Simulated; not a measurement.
Values are calculated unless marked as measured or tabulated.
Q: The mean radii <r> (bohr) of the occupied orbitals of an atom or ion are listed with their occupations. Code: a radial shooting solver on a logarithmic mesh with Libxc functionals. Model: scalar-relativistic Kohn-Sham, PBE, spin-polarised, spherical densities, point nucleus.

| orbital | occ. | <r> |
|---|---|---|
| 1s up | 1 | 0.01431 |
| 1s down | 1 | 0.01431 |
| 2s up | 1 | 0.06016 |
| 2s down | 1 | 0.06016 |
| 2p up | 3 | 0.05562 |
| 2p down | 3 | 0.05562 |
| 3s up | 1 | 0.1552 |
| 3s down | 1 | 0.1552 |
| 3p up | 3 | 0.1588 |
| 3p down | 3 | 0.1588 |
| 3d up | 5 | 0.1442 |
| 3d down | 5 | 0.1442 |
| 4s up | 1 | 0.3376 |
| 4s down | 1 | 0.3376 |
| 4p up | 3 | 0.3625 |
| 4p down | 3 | 0.3625 |
| 4d up | 5 | 0.3773 |
| 4d down | 5 | 0.3773 |
| 4f up | 7 | 0.3787 |
| 4f down | 7 | 0.3787 |
| 5s up | 1 | 0.7140 |
| 5s down | 1 | 0.7140 |
| 5p up | 3 | 0.8046 |
| 5p down | 3 | 0.8047 |
| 5d up | 5 | 0.9607 |
| 5d down | 5 | 0.9604 |
| 6s up | 1 | 1.606 |
| 6s down | 1 | 1.597 |
| 6p up | 3 | 1.998 |
| 6p down | 3 | 1.972 |
| 7s up | 1 | 4.335 |
| 6d up | 2 | 3.646 |

Name the element and its charge. Open shells, if any, are filled with parallel spins first.

A: Z = 89, actinium, charge 0: Ac in [Rn] 6d2 7s1. The 1s radius gives Z: for a bare nucleus <r> = (2 gamma + 1)/(2Z) with gamma = sqrt(1 - (Z/c)^2), 0.01416 bohr for Z = 89, and screening makes it slightly larger (0.01431 here). The occupations add up to 89, and the charge is Z minus that.

Timing: the run behind this took 0.35 s on one thread (processor not recorded).
